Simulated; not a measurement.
Species: the dubnium ion Db3+. Configuration: [Xe] 4f14 5d10 5f14 6s1 6p6 6d2 7s1 (not the ground configuration). Method: scalar-relativistic Kohn-Sham, PBE, spin-unpolarised, spherical densities, finite nucleus; Fermi nuclear charge, rms radius 5.96 fm (estimated from 0.836 A^(1/3) + 0.57 fm); computed with a radial shooting solver on a logarithmic mesh with Libxc functionals.

Local quantities along the radius. ELF = 1/(1 + alpha^2) is the electron localisation function; alpha = (tau - tau_W)/tau_unif compares the Pauli kinetic energy density with that of the uniform gas; 4 pi r^2 rho is in e/bohr; -r V(r) is the screened charge that the Kohn-Sham potential presents (atomic units); s = |grad rho|/(2 (3 pi^2)^(1/3) rho^(4/3)) is the reduced gradient. tau is taken from the large components.

r (bohr)     ELF    alpha  4 pi r^2 rho  -r V(r)       s
0.0006653  1.000  0.01469         28.96    104.5   1.157
0.0007808  1.000  0.01611         34.86    104.4   1.070
0.0009163  1.000  0.01783         41.75    104.3  0.9933
0.001084   1.000  0.02005         50.14    104.2  0.9241
0.001272   0.999  0.02268         59.28    104.0  0.8680
0.001493   0.999  0.02600         69.55    103.8  0.8210
0.001766   0.999  0.03049         81.49    103.6  0.7808
0.002072   0.999  0.03612         93.78    103.3  0.7508
0.002432   0.998  0.04364         106.7    103.0  0.7288
0.002876   0.997  0.05452         120.3    102.7  0.7138
0.003376   0.995  0.06917         132.7    102.3  0.7073
0.003993   0.992  0.09157         144.3    101.8  0.7084
0.004686   0.985   0.1236         152.9    101.3  0.7168
0.005499   0.971   0.1724         158.3    100.7  0.7314
0.006505   0.940   0.2535         159.9    99.94  0.7512
0.007634   0.876   0.3767         157.3    99.14  0.7691
0.008958   0.757   0.5671         151.5    98.22  0.7761
0.0106     0.578   0.8539         143.8    97.13  0.7535
0.01244    0.422    1.169         138.0    95.94  0.6833
0.01459    0.342    1.388         137.1    94.60  0.5616
0.01726    0.354    1.350         144.4    93.02  0.4156
0.02026    0.452    1.100         160.1    91.34  0.3164
0.02377    0.594   0.8271         181.5    89.46  0.2836
0.02812    0.710   0.6389         203.2    87.25  0.3085
0.033      0.751   0.5757         214.6    84.90  0.3651
0.03873    0.714   0.6332         211.5    82.30  0.4314
0.04581    0.577   0.8570         194.5    79.30  0.4768
0.05376    0.410    1.199         176.4    76.17  0.4432
0.06309    0.349    1.364         170.6    72.78  0.3179
0.07463    0.452    1.100         184.2    69.00  0.2059
0.08758    0.618   0.7862         205.0    65.17  0.2111
0.1036     0.698   0.6576         211.5    60.88  0.2985
0.1216     0.628   0.7695         190.9    56.60  0.3976
0.1427     0.429    1.153         157.9    52.16  0.4218
0.1688     0.330    1.424         140.1    47.38  0.2747
0.1981     0.476    1.050         149.4    42.88  0.1593
0.2324     0.665   0.7103         161.8    38.40  0.2117
0.2749     0.703   0.6498         147.6    33.81  0.3562
0.3226     0.563   0.8817         109.2    29.66  0.5027
0.3786     0.327    1.435         74.15    25.72  0.5083
0.4479     0.332    1.420         60.71    21.89  0.2814
0.5256     0.560   0.8863         61.91    18.55  0.2160
0.6168     0.653   0.7292         59.67    15.43  0.3068
0.7296     0.587   0.8394         48.53    12.52  0.4211
0.8562     0.480    1.042         35.64    10.21  0.4909
1.005      0.429    1.154         25.49    8.369  0.5202
1.189      0.449    1.109         17.90    6.897  0.5673
1.395      0.463    1.077         12.24    5.847  0.6735
1.637      0.411    1.196         7.702    5.066  0.8337
1.936      0.302    1.521         4.361    4.480   1.026
2.272      0.220    1.881         2.431    4.104   1.219
2.688      0.187    2.086         1.266    3.837   1.525
3.154      0.168    2.229        0.6167    3.644   2.103
3.702      0.120    2.709        0.2495    3.525   3.244
4.379      0.051    4.321       0.07216    3.439   5.767
5.139      0.012    9.175       0.01545    3.312   11.27
6.03       0.001    27.02      0.002169    3.178   25.07
7.133      0.000    122.7     0.0001635    3.080   68.30

On this mesh the ELF has minima near r = 0.015, 0.063, 0.17, 0.38 bohr, which separate the shells, and maxima near 0.033 (0.75), 0.10 (0.70), 0.27 (0.70), 0.62 (0.65), 1.4 (0.46).

The run behind this took 0.2 s of wall time on one thread of Arm Neoverse V2. The host was shared with other jobs, which can slow a run.
